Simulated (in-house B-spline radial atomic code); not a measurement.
# The plutonium ion Pu³⁴⁺: [Kr] 4d10 4f14

Level of theory: Dirac-Hartree-Fock, average of configuration, Fermi nucleus of rms radius 5.8948 fm; calculated with a B-spline radial code for spherical atoms.

Screening seen three ways: the hydrogenic charge with the same mean radius, Z_r = [3n² - l(l+1)]/(2<r>), the one with the same energy, Z_e = n√(-2ε), and Slater's rules. Values are occupation-weighted means over j. An effective charge above Z reflects the relativistic contraction of the inner shells.

| shell | electrons | ε (eV) | <r> (bohr) | Z_r | Z_e | Slater |
| --- | --- | --- | --- | --- | --- | --- |
| 1s | 2 | -123780 | 0.01323 | 113.41 | 95.38 | 93.70 |
| 2s | 2 | -24362 | 0.05465 | 109.78 | 84.63 | 89.85 |
| 2p | 6 | -20680 | 0.05114 | 97.77 | 77.97 | 89.85 |
| 3s | 2 | -7043.1 | 0.1421 | 94.99 | 68.26 | 82.75 |
| 3p | 6 | -5995.1 | 0.1458 | 85.71 | 62.97 | 82.75 |
| 3d | 10 | -4947.7 | 0.1344 | 78.15 | 57.21 | 72.85 |
| 4s | 2 | -2589.5 | 0.3065 | 78.31 | 55.18 | 66.25 |
| 4p | 6 | -2233.4 | 0.3261 | 70.53 | 51.25 | 66.25 |
| 4d | 10 | -1835 | 0.337 | 62.32 | 46.45 | 54.85 |
| 4f | 14 | -1445 | 0.3251 | 55.37 | 41.22 | 43.45 |

The least bound orbital is 4f7/2 at -1439 eV, while the most diffuse is 4d5/2 (<r> = 0.3409 bohr against 0.3271 bohr): energy order and size order differ.

Spin-orbit splittings of the orbital energies (j = l + 1/2 above j = l - 1/2 when positive): 2p 4271 eV, 3p 1003 eV, 3d 200.1 eV, 4p 274 eV, 4d 51.27 eV, 4f 13.76 eV.

For the 1s electron the small component carries 13.4 % of the norm, the zero-frequency Breit interaction raises the level by 549.1 eV, self-energy by 382.3 eV, and vacuum polarisation lowers it by 98.32 eV.

The density falls to 0.001 bohr⁻³ at 1.07 bohr; Σ<r²> = 4.3791 bohr² gives, by the non-relativistic formula and without the paramagnetism of open shells, a Langevin diamagnetic susceptibility of -3.468×10⁻⁶ cm³/mol.

Time and hardware: the calculation behind this took 0.91 s of wall time on one thread (processor not recorded).
